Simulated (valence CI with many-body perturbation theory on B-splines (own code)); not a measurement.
## Sg66+: E2, M1 decay

Calculated by valence CI with perturbative core correlation (CI+MBPT): four valence electrons over a frozen Dirac-Fock core [Kr], radial functions for each j: 9 s, 9 p, 10 d, 8 f, 5 g, 3 h, 1 i, with the one-electron correlation potential Σ1, the two-electron term Σ2, the three-electron term Σ3, Breit, model QED; selected CI, second order for the rest (own B-spline code, finite nucleus).

No measured spectrum was set against this ion. As an estimate, large intervals hold to a few tenths of a per cent, small ones and those within an open d or f shell to about a per cent. The list stops below the first excitations out of the core. Only levels of the ground parity were solved; by the run's estimate the other parity begins above the list, which can be wrong where configurations are misplaced.

Lines 1 to 5 of 5 in falling wavelength, among levels below 1865900 cm⁻¹, chosen from the decays that carry over 1 % of a level's rate. Wavelengths and rates use the calculated energies. Electric multipoles are in the length gauge, E1 and E2 with the static RPA response of the core. S is in atomic units (e²a₀⁴ for E2 and M2, e²a₀⁶ for E3), for M1 in squared Bohr magnetons. Weak lines are less certain than strong ones. Lines between different terms over intervals too small for the method are left out, as are lines whose strength nearly cancels.

Levels are named by their leading jj configuration (3d3/2^4 stands for four electrons in 3d with j = 3/2), which in mixed levels can hold well under half, so a name can repeat and another be missing.

| λ vac (Å) | Upper | Lower | Type | A (s⁻¹) | S (a.u.) |
| --- | --- | --- | --- | --- | --- |
| 6931 | (4d3/2^3 4d5/2) J=3 | (4d3/2^3 4d5/2) J=2 | M1 | 2.47e+01 | 2.13e+00 |
| 2829 | (4d3/2^3 4d5/2) J=3 | (4d3/2^3 4d5/2) J=4 | M1 | 2.77e+02 | 1.63e+00 |
| 1158 | (4d3/2^3 4d5/2) J=2 | (4d3/2^3 4d5/2) J=1 | M1 | 5.92e+03 | 1.70e+00 |
| 108.6 | (4d3/2^3 4d5/2) J=1 | (4d3/2^4) J=0 | M1 | 1.76e+07 | 2.50e+00 |
| 99.28 | (4d3/2^3 4d5/2) J=2 | (4d3/2^4) J=0 | E2 | 3.66e+04 | 1.57e-03 |

The run behind this took 2.4 min of wall time on one thread of Intel Xeon Platinum 8259CL (Skylake/Cascade Lake). The host was shared with other jobs.
